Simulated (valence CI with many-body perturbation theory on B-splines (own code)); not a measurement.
Es LI: E2, M1 decay

Computed by configuration interaction combined with many-body perturbation theory (CI+MBPT): three valence electrons over a frozen Dirac-Fock core [Kr] 4d10, radial functions for each j: 8 s, 8 p, 9 d, 9 f, 6 g, 3 h, 2 i, with the one-electron correlation potential Σ1, the two-electron term Σ2, the three-electron term Σ3, Breit, model QED; selected CI, second order for the rest (own B-spline code, finite nucleus).

No measured spectrum was set against this ion. As an estimate, large intervals hold to a few tenths of a per cent, small ones and those within an open d or f shell to about a per cent. Core correlation moves these levels by up to 7800 cm⁻¹, and in measured spectra 5 to 20 % of such shifts remained as error; rates that hang on mixing are uncertain with them. Only levels of the ground parity were solved; by the run's estimate the other parity begins above the list, which can be wrong where configurations are misplaced.

Lines 1 to 50 of 120 in falling wavelength, among levels below 762800 cm⁻¹, chosen from the decays that carry over 1 % of a level's rate. Wavelengths and rates use the calculated energies. Electric multipoles are in the length gauge, E1 and E2 with the static RPA response of the core. Weak lines are less certain than strong ones. Lines between different terms over intervals too small for the method are left out, as are lines whose strength nearly cancels. Where a level lies close to another of its J and parity, the split of strength between their lines is uncertain. Branching is blank where the lifetime is uncertain.

Levels are named by their leading jj configuration (3d3/2^4 stands for four electrons in 3d with j = 3/2), which in mixed levels can hold well under half, so a name can repeat and another be missing. Letters in brackets count levels of one name in rising energy.

| λ vac (Å) | Upper | Lower | Type | A (s⁻¹) | Branch % |
| --- | --- | --- | --- | --- | --- |
| 4468 | (4f5/2^2 4f7/2) J=9/2 [b] | (4f5/2^2 4f7/2) J=11/2 [b] | M1 | 7.72e+01 | 1.6 |
| 3538 | (4f5/2^2 4f7/2) J=7/2 [a] | (4f5/2^2 4f7/2) J=9/2 [a] | M1 | 3.12e+02 | 1.5 |
| 3205 | (4f5/2^2 4f7/2) J=15/2 | (4f5/2^2 4f7/2) J=13/2 | M1 | 2.57e+02 | 100.0 |
| 2362 | (4f5/2^3) J=5/2 | (4f5/2^3) J=3/2 | M1 | 5.06e+01 | 95.3 |
| 2210 | (4f5/2^2 4f7/2) J=9/2 [b] | (4f5/2^2 4f7/2) J=7/2 [b] | M1 | 1.19e+03 | 24.0 |
| 1975 | (4f5/2^2 4f7/2) J=1/2 | (4f5/2^2 4f7/2) J=3/2 [a] | M1 | 8.86e+02 | 1.4 |
| 1933 | (4f5/2^2 4f7/2) J=3/2 [b] | (4f5/2^2 4f7/2) J=3/2 [a] | M1 | 1.14e+03 | 3.7 |
| 1846 | (4f5/2^2 4f7/2) J=3/2 [b] | (4f5/2^2 4f7/2) J=5/2 [a] | M1 | 4.20e+02 | 1.4 |
| 1746 | (4f5/2^2 4f7/2) J=13/2 | (4f5/2^2 4f7/2) J=11/2 [a] | M1 | 2.86e+03 | 99.8 |
| 1723 | (4f5/2^2 4f7/2) J=11/2 [b] | (4f5/2^2 4f7/2) J=13/2 | M1 | 3.01e+02 | 5.2 |
| 1713 | (4f5/2 4f7/2^2) J=11/2 [b] | (4f5/2 4f7/2^2) J=9/2 [a] | M1 | 9.66e+02 | 1.1 |
| 1630 | (4f5/2 4f7/2^2) J=7/2 [d] | (4f5/2 4f7/2^2) J=5/2 [b] | M1 | 1.69e+03 | 2.1 |
| 1548 | (4f5/2 4f7/2^2) J=17/2 | (4f5/2 4f7/2^2) J=15/2 | M1 | 1.45e+03 | 2.7 |
| 1439 | (4f5/2 4f7/2^2) J=7/2 [c] | (4f5/2 4f7/2^2) J=9/2 [b] | M1 | 1.21e+03 | 1.1 |
| 1239 | (4f5/2^2 4f7/2) J=11/2 [b] | (4f5/2^2 4f7/2) J=9/2 [a] | M1 | 8.85e+02 | 15.2 |
| 1171 | (4f5/2 4f7/2^2) J=9/2 [c] | (4f5/2 4f7/2^2) J=9/2 [b] | M1 | 8.14e+02 |  |
| 1029 | (4f5/2 4f7/2^2) J=7/2 [c] | (4f5/2 4f7/2^2) J=7/2 [b] | M1 | 2.59e+03 | 2.4 |
| 1017 | (4f5/2 4f7/2^2) J=13/2 [b] | (4f5/2 4f7/2^2) J=13/2 [a] | M1 | 1.25e+03 | 2.1 |
| 969.8 | (4f5/2^2 4f7/2) J=9/2 [b] | (4f5/2^2 4f7/2) J=9/2 [a] | M1 | 1.65e+03 | 33.3 |
| 956.3 | (4f5/2 4f7/2^2) J=7/2 [b] | (4f5/2^2 4f7/2) J=9/2 [b] | M1 | 1.11e+03 | 1.1 |
| 924.7 | (4f5/2^3) J=5/2 | (4f5/2^3) J=9/2 | E2 | 2.47e+00 | 4.6 |
| 903.4 | (4f5/2 4f7/2^2) J=7/2 [c] | (4f5/2 4f7/2^2) J=7/2 [a] | M1 | 1.13e+04 | 10.3 |
| 867.2 | (4f5/2^2 4f7/2) J=11/2 [b] | (4f5/2^2 4f7/2) J=11/2 [a] | M1 | 8.00e+02 | 13.7 |
| 866.1 | (4f5/2^2 4f7/2) J=5/2 [a] | (4f5/2^3) J=5/2 | M1 | 5.47e+03 | 7.8 |
| 862.8 | (4f5/2 4f7/2^2) J=7/2 [a] | (4f5/2^2 4f7/2) J=5/2 [b] | M1 | 5.46e+03 | 6.3 |
| 848.4 | (4f5/2^2 4f7/2) J=3/2 [a] | (4f5/2^3) J=5/2 | M1 | 3.32e+03 | 5.1 |
| 841.2 | (4f5/2^2 4f7/2) J=7/2 [a] | (4f5/2^3) J=5/2 | M1 | 1.19e+03 | 5.7 |
| 825.2 | (4f5/2 4f7/2^2) J=11/2 [a] | (4f5/2^2 4f7/2) J=11/2 [b] | M1 | 4.20e+03 | 4.1 |
| 790.2 | (4f5/2 4f7/2^2) J=9/2 [c] | (4f5/2 4f7/2^2) J=7/2 [a] | M1 | 7.28e+03 |  |
| 773.2 | (4f5/2 4f7/2^2) J=9/2 [c] | (4f5/2 4f7/2^2) J=9/2 [a] | M1 | 2.29e+03 |  |
| 772.5 | (4f5/2 4f7/2^2) J=7/2 [b] | (4f5/2^2 4f7/2) J=5/2 [b] | M1 | 8.19e+03 | 8.2 |
| 756.4 | (4f5/2 4f7/2^2) J=9/2 [b] | (4f5/2^2 4f7/2) J=9/2 [b] | M1 | 2.48e+04 | 16.8 |
| 748.8 | (4f5/2 4f7/2^2) J=3/2 [a] | (4f5/2^2 4f7/2) J=3/2 [b] | M1 | 2.52e+03 |  |
| 744.7 | (4f5/2 4f7/2^2) J=3/2 [a] | (4f5/2^2 4f7/2) J=5/2 [b] | M1 | 8.87e+03 |  |
| 743.5 | (4f5/2 4f7/2^2) J=7/2 [d] | (4f5/2 4f7/2^2) J=7/2 [b] | M1 | 1.28e+04 | 15.6 |
| 740.0 | (4f5/2 4f7/2^2) J=13/2 [a] | (4f5/2^2 4f7/2) J=13/2 | M1 | 1.79e+04 | 8.5 |
| 726.3 | (4f5/2^2 4f7/2) J=9/2 [b] | (4f5/2^2 4f7/2) J=11/2 [a] | M1 | 2.69e+02 | 5.4 |
| 687.1 | (4f5/2 4f7/2^2) J=15/2 | (4f5/2^2 4f7/2) J=15/2 | M1 | 4.21e+04 | 44.1 |
| 682.1 | (4f5/2 4f7/2^2) J=11/2 [b] | (4f5/2^2 4f7/2) J=9/2 [b] | M1 | 1.74e+04 | 20.1 |
| 675.5 | (4f5/2 4f7/2^2) J=7/2 [d] | (4f5/2 4f7/2^2) J=7/2 [a] | M1 | 4.97e+03 | 6.1 |
| 673.4 | (4f5/2^2 4f7/2) J=7/2 [b] | (4f5/2^3) J=5/2 | M1 | 8.24e+04 | 97.0 |
| 667.5 | (4f5/2 4f7/2^2) J=7/2 [b] | (4f5/2^2 4f7/2) J=7/2 [b] | M1 | 1.20e+04 | 12.1 |
| 652.4 | (4f5/2 4f7/2^2) J=5/2 [a] | (4f5/2^2 4f7/2) J=3/2 [b] | M1 | 1.03e+04 | 9.8 |
| 633.7 | (4f5/2^2 4f7/2) J=5/2 [a] | (4f5/2^3) J=3/2 | M1 | 6.48e+04 | 92.2 |
| 624.2 | (4f5/2^2 4f7/2) J=3/2 [a] | (4f5/2^3) J=3/2 | M1 | 6.21e+04 | 94.9 |
| 613.1 | (4f5/2 4f7/2^2) J=9/2 [a] | (4f5/2^2 4f7/2) J=7/2 [a] | M1 | 3.93e+04 | 21.9 |
| 609.0 | (4f5/2^2 4f7/2) J=11/2 [a] | (4f5/2^3) J=9/2 | M1 | 1.31e+05 | 100.0 |
| 604.7 | (4f7/2^3) J=15/2 | (4f5/2 4f7/2^2) J=15/2 | M1 | 5.76e+04 |  |
| 602.8 | (4f5/2 4f7/2^2) J=7/2 [a] | (4f5/2^2 4f7/2) J=7/2 [a] | M1 | 1.53e+04 | 17.5 |
| 592.2 | (4f5/2^2 4f7/2) J=5/2 [b] | (4f5/2^3) J=5/2 | M1 | 4.79e+04 | 57.0 |

Time and hardware: the calculation behind this took 1.7 min (wall time) on one thread of Arm Neoverse V1. The host was shared with other jobs, which can slow a run.
